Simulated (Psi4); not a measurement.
Computed with SAPT0/jun-cc-pVDZ, frozen core in Psi4.

Psi4 input:

```
molecule {
0 1
F 0.82046503 -0.00000000 0.00000000
Cl -0.82046503 0.00000000 -0.00000000
--
0 1
C -2.48081257 -1.36494427 2.74474195
C -2.19940653 -0.07974902 3.19469924
C -0.88426778 0.29721762 3.44307506
C 0.14985281 -0.61025130 3.24178682
C -0.13170666 -1.89540737 2.79182794
C -1.44680414 -2.27251307 2.54341019
H -3.50453193 -1.65883344 2.55125849
H -3.00405952 0.62716610 3.35159498
H -0.66534601 1.29779851 3.79336892
H 1.17357678 -0.31634965 3.43527482
H 0.67293761 -2.60232743 2.63492975
H -1.66571482 -3.27309671 2.19311646
units angstrom
symmetry c1
no_reorient
no_com
}
set basis jun-cc-pvdz
set scf_type df
set freeze_core true
energy('sapt0')
```

Part of the output:

```
    SAPT Results
  --------------------------------------------------------------------------------------------------------
    Electrostatics                 -5.52529440 [mEh]      -3.46717458 [kcal/mol]     -14.50665845 [kJ/mol]
      Elst10,r                     -5.52529440 [mEh]      -3.46717458 [kcal/mol]     -14.50665845 [kJ/mol]

    Exchange                       11.66802623 [mEh]       7.32179700 [kcal/mol]      30.63439865 [kJ/mol]
      Exch10                       11.66802623 [mEh]       7.32179700 [kcal/mol]      30.63439865 [kJ/mol]
      Exch10(S^2)                  11.61521746 [mEh]       7.28865899 [kcal/mol]      30.49574923 [kJ/mol]

    Induction                      -1.27866008 [mEh]      -0.80237131 [kcal/mol]      -3.35712157 [kJ/mol]
      Ind20,r                      -5.72102583 [mEh]      -3.58999791 [kcal/mol]     -15.02055125 [kJ/mol]
      Exch-Ind20,r                  5.36292132 [mEh]       3.36528393 [kcal/mol]      14.08034798 [kJ/mol]
      delta HF,r (2)               -0.92055556 [mEh]      -0.57765734 [kcal/mol]      -2.41691830 [kJ/mol]

    Dispersion                     -5.83715019 [mEh]      -3.66286704 [kcal/mol]     -15.32543571 [kJ/mol]
      Disp20                       -6.95756667 [mEh]      -4.36593900 [kcal/mol]     -18.26708877 [kJ/mol]
      Exch-Disp20                   1.12041648 [mEh]       0.70307195 [kcal/mol]       2.94165305 [kJ/mol]
      Disp20 (SS)                  -3.47878333 [mEh]      -2.18296950 [kcal/mol]      -9.13354438 [kJ/mol]
      Disp20 (OS)                  -3.47878333 [mEh]      -2.18296950 [kcal/mol]      -9.13354438 [kJ/mol]
      Exch-Disp20 (SS)              0.59250590 [mEh]       0.37180306 [kcal/mol]       1.55562402 [kJ/mol]
      Exch-Disp20 (OS)              0.52791058 [mEh]       0.33126889 [kcal/mol]       1.38602904 [kJ/mol]

  Total HF                          4.86407175 [mEh]       3.05225111 [kcal/mol]      12.77061863 [kJ/mol]
  Total SAPT0                      -0.97307844 [mEh]      -0.61061594 [kcal/mol]      -2.55481708 [kJ/mol]
```
